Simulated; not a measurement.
Species: Db3+. Configuration: [Rn] 5f14 6d2. Method: Dirac Kohn-Sham, LB94 model potential, spin-unpolarised, spherical densities, finite nucleus; open shells fill j = l - 1/2 first; Fermi nuclear charge, rms radius 5.96 fm (estimated from 0.836 A^(1/3) + 0.57 fm); computed with a radial shooting solver on a logarithmic mesh with Libxc functionals.

Normalised radial functions P(r) = r R(r) (large component), r in bohr:

| r | 5f7/2 | 6d3/2 | 7s1/2 |
|---|---|---|---|
| 0.001643 | 0.0000 | 0.0002 | 0.0575 |
| 0.002245 | 0.0000 | 0.0003 | 0.0640 |
| 0.003042 | 0.0000 | 0.0006 | 0.0682 |
| 0.004156 | 0.0000 | 0.0011 | 0.0683 |
| 0.005632 | 0.0000 | 0.0023 | 0.0615 |
| 0.007695 | 0.0001 | 0.0046 | 0.0443 |
| 0.01043 | 0.0003 | 0.0091 | 0.0154 |
| 0.01425 | 0.0011 | 0.0181 | -0.0259 |
| 0.01931 | 0.0031 | 0.0342 | -0.0692 |
| 0.02638 | 0.0090 | 0.0623 | -0.0980 |
| 0.03604 | 0.0244 | 0.1041 | -0.0834 |
| 0.04884 | 0.0601 | 0.1517 | -0.0113 |
| 0.06672 | 0.1372 | 0.1816 | 0.0936 |
| 0.09043 | 0.2709 | 0.1473 | 0.1372 |
| 0.1235 | 0.4594 | 0.0110 | 0.0337 |
| 0.1674 | 0.6101 | -0.1725 | -0.1447 |
| 0.2287 | 0.5607 | -0.2429 | -0.1588 |
| 0.31 | 0.1777 | -0.0554 | 0.0868 |
| 0.4235 | -0.4717 | 0.2705 | 0.2625 |
| 0.574 | -1.0056 | 0.3553 | 0.0221 |
| 0.7841 | -1.1383 | 0.0264 | -0.3560 |
| 1.063 | -0.8941 | -0.4598 | -0.3073 |
| 1.452 | -0.5237 | -0.7748 | 0.2004 |
| 1.983 | -0.2323 | -0.7593 | 0.6800 |
| 2.688 | -0.0756 | -0.5054 | 0.7171 |
| 3.672 | -0.0148 | -0.2119 | 0.3978 |
| 4.977 | -0.0016 | -0.0515 | 0.1161 |
| 6.799 | -0.0001 | -0.0055 | 0.0143 |

5f7/2: eigenvalue -56.469 eV, 1 radial node at r = 0.340 bohr, <r> = 0.908 bohr, 90 % of the charge inside 1.42 bohr. 6d3/2: eigenvalue -35.590 eV, 3 radial nodes at r = 0.126, 0.327, 0.798 bohr, <r> = 1.96 bohr, 90 % of the charge inside 2.89 bohr. 7s1/2 (empty): eigenvalue -35.240 eV, 6 radial nodes at r = 0.0118, 0.0506, 0.131, 0.283, 0.584, 1.30 bohr, <r> = 2.55 bohr, 90 % of the charge inside 3.59 bohr.

The calculation behind this took 0.28 s (wall time) on one thread (processor not recorded).
